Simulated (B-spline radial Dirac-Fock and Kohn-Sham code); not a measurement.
Run log: Fr

ΔSCF core binding energies without Breit or QED terms, calculated with a radial atomic solver. Keys: rel is the Hamiltonian (dirac, or spin-free x2c and nr, where L3 and M5 stand for the whole 2p and 3d shells), method is hf or an exchange,correlation pair (spin-unpolarised, also for the hole states), nuc the nuclear model, radius_factor scales its radius, rmax is the box in bohr, h the logarithmic mesh step, order the B-spline order, points the quadrature points per cell, c_factor scales the speed of light, and damp, ndamp, maxit and tol steer the iteration. The run stops when the commutator error falls below 10·tol·max(1, Z/10), or the numerical noise floor, and the energy has settled to about 1e-8 Ha; the virial ratio is −V/T.

Input (task.json):

```json
{"items": [{"Z": 87, "q": 0, "cfg": [[1, 0, 2], [2, 0, 2], [2, 1, 6], [3, 0, 2], [3, 1, 6], [3, 2, 10], [4, 0, 2], [4, 1, 6], [4, 2, 10], [4, 3, 14], [5, 0, 2], [5, 1, 6], [5, 2, 10], [6, 0, 2], [6, 1, 6], [7, 0, 1]], "A": 223, "rrms": 5.6951, "do": "settings", "holes": ["K", "L3", "M5"],
  "settings": [{"rel": "dirac", "method": "rpbe,pbe", "nuc": "fermi", "radius_factor": 1.0, "rmax": 80.0, "h": 0.3, "order": 7, "points": 10, "c_factor": 1.0, "maxit": 60, "damp": 0.5, "ndamp": 3, "tol": 1e-08}]}]}
```

Command: `python xray2_run.py task.json out`

Ground-state iterations:

```
iter   energy (Ha)        error
   1   -24317.92606781  3.49e+00
   2   -24318.66958491  2.19e-01
   3   -24319.01753220  5.18e-02
   4   -24319.02551982  2.35e-02
   5   -24319.02595143  3.17e-03
   6   -24319.02603757  1.47e-03
   7   -24319.02605459  7.67e-05
   8   -24319.02605464  4.43e-05
   9   -24319.02605470  3.37e-06
  10   -24319.02605471  8.83e-07
  11   -24319.02605471  3.11e-08
```

The ground state converged in 11 iterations, with total energy -24319.02605 Ha, virial ratio 1.83999 and highest orbital energy -2.09 eV. ΔSCF binding energies: K (1s) 101809.8 eV, L3 (2p3/2) 15026.5 eV, M5 (3d5/2) 2982.9 eV.
